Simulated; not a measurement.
Reactions of CH₈FNSi₂ (`CN([SiH3])[SiH2]F`).

Calculated with an electronic-structure code (gas phase, PBE0-D4/def2-TZVP geometries, no zero-point term in ΔE). CCSD(T)/CBS adds triple-zeta CCSD(T) − MP2 to the extrapolated MP2 energy (def2 sets, frozen cores). This one scheme is used for every species, atoms too. Functionals use def2-TZVPP. Open shells (•) are unrestricted, without spin–orbit coupling. Spin–orbit coupling would lower the free atoms: a little for C, F, Si. One conformer a species, not always the lowest.

```
                                                           reaction  PBE0-D4 (kJ/mol)  HF/CBS(def2) (kJ/mol)
            `CN([SiH3])[SiH2]F` + `OCO` → `OCO[SiH2]F` + `CN[SiH3]`               -22                    -42
          `CN([SiH3])[SiH2]F` + `C#CO` → `C#CO[SiH3]` + `CN[SiH2]F`               -36                    -56
             `CN([SiH3])[SiH2]F` + HCl → `CN([SiH3])[SiH2]Cl` + H–F                34                     57
                  `CN([SiH3])[SiH2]F` → C• + F• + 8 H• + N• + 2 Si•              4515                   3403
                       `CN([SiH3])[SiH2]F` → `CN[SiH2]F` + `[SiH2]`               292                    269
`CN([SiH3])[SiH2]F` + `BO[SiH2]S` → `BO[SiH2]S[SiH3]` + `CN[SiH2]F`               -20                     -5
                `CN([SiH3])[SiH2]F` + H₂ → `CN([SiH3])[SiH3]` + H–F               127                    136
                     `CN([SiH3])[SiH2]F` → F• + `CN([SiH2])[SiH3]`•               637                    512
                `CN([SiH3])[SiH2]F` + H₂O → `O[SiH2]F` + `CN[SiH3]`               -29                    -51
    `CN([SiH3])[SiH2]F` + `BC(=C)O` → `BC(=C)O[SiH2]F` + `CN[SiH3]`               -14                    -34
```

Q: Give the CCSD(T)/CBS values in the same order. (Best estimate.)

A: the program gave: -24, -39, 40, 4570, 287, -12, 135, 673, -28, -17 kJ/mol.

Largest T1 diagnostic: 0.015, for `CN([SiH2])[SiH3]`•.

Wall times of runs on species here (2 to 13 atoms): PBE0-D4/def2-TZVPP single point (20 runs), 0.05 to 15 s each on 2 to 4 threads; PBE0-D4/def2-TZVP relaxation (20 runs), 0.15 s to 1.7 min each on 2 to 4 threads; CCSD(T)/def2-TZVPP single point (20 runs), 0.1 s to 5 min each on 2 to 4 threads, plus one NVIDIA H100 GPU for one of the runs; PBE0-D4/def2-TZVP vibrational analysis (15 runs), 0.15 s to 6.5 min each on 2 to 4 threads. They ran on various AMD EPYC, Arm Neoverse and Intel Xeon processors (where recorded). Some hosts and some GPUs were shared, so the times are rough. The program was a development build.
